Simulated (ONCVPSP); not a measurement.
**How hard is this H (Z = 1) ONCV potential?**

| Property | Result |
| --- | --- |
| Element | hydrogen (H) |
| Generator | ONCVPSP 4.0.1 |
| Type | optimised norm-conserving Vanderbilt (ONCV) |
| Functional | PBE |
| Relativity | scalar-relativistic |
| Frozen core | none |
| Valence charge | 1 |
| Reference configuration | 1s0.5 (charge +0.5) |
| Partial waves | 1s: rc 1.00 bohr, ncon 5, nbas 8, qcut 7.1 1/bohr, 2 projectors, debl 2.7 Ha; p scattering state at 0.4 Ha: rc 0.80 bohr, ncon 3, nbas 7, qcut 10.7 1/bohr, 2 projectors, debl 0.4 Ha |
| Local potential | polynomial inside 0.80 bohr (lpopt 3, dvloc0 0 Ha) |
| Core correction | none |

**Question.** For each optimised wave give the share of its norm inside rc, the residual kinetic energy above qcut (Ha) and the cutoffs (Ha) for errors of 10, 1, 0.1 and 0.01 mHa per electron.

**Answer.**

| wave | norm inside rc | residual KE | 10 mHa | 1 mHa | 0.1 mHa | 0.01 mHa |
| --- | --- | --- | --- | --- | --- | --- |
| 1s | 0.357 | 4.3e-04 | 10.6 | 21.0 | 61.5 | 145.6 |
| s projector 2 | 0.085 | 6.0e-04 | 12.0 | 22.8 | 33.8 | 79.6 |
| p projector 1 | 0.021 | 1.1e-07 | 3.2 | 6.9 | 16.4 | 30.2 |
| p projector 2 | 0.016 | 9.2e-08 | 3.1 | 7.2 | 15.8 | 29.6 |

The occupied waves need 21 Ha and 62 Ha for 1 and 0.1 mHa.

Time and hardware: the ONCVPSP run behind this needed 2 s on one thread (processor not recorded).
